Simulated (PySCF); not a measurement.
# Core-level binding energies of Ga(H2S)Me3

Species: Ga(H2S)Me3, C₃H₁₁GaS.
Bonds: Ga1–S2, Ga1–C5, Ga1–C9, Ga1–C13. Hydrogens: H3, H4 on S2; H6, H7, H8 on C5; H10, H11, H12 on C9; H14, H15, H16 on C13.

Level of theory: delta-SCF UKS SCAN, pcX-2 on the ionised atom, pcseg-1 elsewhere, spin-free X2C in PySCF 2.14.0. These are vertical core ionisation energies against the vacuum level, from separate self-consistent calculations with and without the core hole.

Problem. List the computed XPS lines with their assignment.

Solution. 
| atom(s) | environment | level | binding energy (eV) | count |
| --- | --- | --- | --- | --- |
| C5/C9/C13 | carbon bonded to Ga and 3 H | C 1s | 289.16 | 3 |
| S2 | sulfur bonded to Ga and 2 H | S 1s | 2478.79 | 1 |

Problem. Which photon energy gives electrons from C 1s of C5/C9/C13 a kinetic energy of 20 eV, and what is their de Broglie wavelength?

Solution. hν = 289.16 + 20 = 309.16 eV, recoil neglected; λ = 12.264 Å/√(E/eV) = 2.74 Å.

Topologically equivalent atoms share the value of their first member; where this conformer doesn't relate them by symmetry, their own values could differ. Not every level is listed. No level of gallium is listed. Geometry: PBE0-D3(BJ)/def2-SVP; no solvent, vibrations or thermal averaging.

Run time: the PySCF run behind this (16 atoms in its input) needed 15 s on one thread of AMD EPYC 9R45, with a peak memory of 0.58 GiB. The host was shared, so the time is rough.
